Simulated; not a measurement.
Values are calculated unless marked as measured or tabulated.
Task: Ionisation of the bohrium ion Bh3+, [Rn] 5f14 6d4, to Bh4+, [Rn] 5f14 6d3, under several functionals. Scalar-relativistic Kohn-Sham, spin-polarised, spherical densities, finite nucleus; open shells are filled with parallel spins first (spin-orbit coupling, left out, can overturn this in heavy ions); a radial shooting solver on a logarithmic mesh with Libxc functionals. Known Delta-SCF values: SOGGA 37.513 eV; exchange-only r2SCAN 36.763 eV. What does OLYP give, and what is its highest occupied eigenvalue?

Result: 37.532 eV by Delta-SCF; the 6d eigenvalue is -31.955 eV. NIST: 37.3 eV (semi-empirical).

Time and hardware: 20 timed runs behind this needed 0.28 to 0.36 s of wall time each (median 0.34 s), on one thread (processor not recorded).
